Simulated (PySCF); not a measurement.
This PySCF input asks for the NMR shieldings of SMILES [SiH2]1[GeH2][SiH2]C=C(Cl)C1, C3H9ClGeSi2; the geometry comes from GFN2-xTB.

```python
import basis_set_exchange as bse
import numpy as np
from pyscf import gto, dft
from pyscf.prop import nmr

atoms = """
Cl    2.733808   -0.382532   -1.760365
C     1.519476    0.085239   -0.587388
C     0.996682    1.306317   -0.643346
Si   -0.439358    1.887017    0.423267
Ge   -1.930642    0.073827    0.240297
Si   -0.538138   -1.784637   -0.078195
C     1.163904   -0.994762    0.362078
H     1.368540    1.983315   -1.399000
H    -0.001691    2.084258    1.811823
H    -0.906259    3.170445   -0.103909
H    -2.850729   -0.106476    1.427630
H    -2.959306    0.238650   -0.854058
H    -0.468700   -2.311933   -1.442036
H    -0.724746   -2.906252    0.847753
H     1.944044   -1.752481    0.374179
H     1.085516   -0.581051    1.369860
"""
names = dict.fromkeys(["Cl", "C", "Si", "Ge", "H"], "pcSseg-1")
basis = {el: gto.basis.parse(bse.get_basis(n, elements=[el], fmt="nwchem")) for el, n in names.items()}
mol = gto.M(atom=atoms, basis=basis, charge=0, verbose=0)
mf = dft.RKS(mol, xc="PBE0")
mf.grids.level = 2
mf.grids.alignment = dft.numint.BLKSIZE   # the property module wants whole blocks of grid points
mf.conv_tol = 1e-9
mf.kernel()

calc = nmr.RKS(mf)   # GIAO
C = mf.mo_coeff
Co = C[:, mf.mo_occ > 0]
resp = mf.gen_response(singlet=True, hermi=2)
def vind(x):   # induced exchange potential for any number of trial vectors
    d = np.einsum("pi,xij,qj->xpq", C, 2 * x.reshape(-1, C.shape[1], Co.shape[1]), Co, optimize=True)
    return np.einsum("xpq,pi,qj->xij", resp(d - d.transpose(0, 2, 1)), C, Co, optimize=True).ravel()
mo1, _ = nmr.rhf.solve_mo1(calc, with_cphf=vind)
sigma = calc.kernel(mo1)
for i, s in enumerate(sigma):   # ppm
    print("%2d %-2s %9.2f" % (i, mol.atom_pure_symbol(i), np.trace(s) / 3))
```

Question: Give the expected output.

Answer: 
```
 0 Cl    588.98
 1 C      25.61
 2 C      69.24
 3 Si    433.48
 4 Ge   1747.05
 5 Si    421.89
 6 C     160.49
 7 H      25.86
 8 H      27.36
 9 H      27.35
10 H      28.52
11 H      28.62
12 H      27.76
13 H      27.60
14 H      29.21
15 H      30.02
```

These numbers come from an equivalent density-fitted implementation of the same equations, which agrees with the script to about 0.01 ppm for H and up to a few tenths of a ppm for heavy atoms, so last digits may differ.

Relativistic effects, spin–orbit coupling among them, are left out; they matter for Ge and for the light atoms bonded to it.

Size and cost of the density-fitted run: 209 basis functions, 49 s wall time on 1 thread of an Arm Neoverse V1, shared host; peak memory 0.96 GiB.
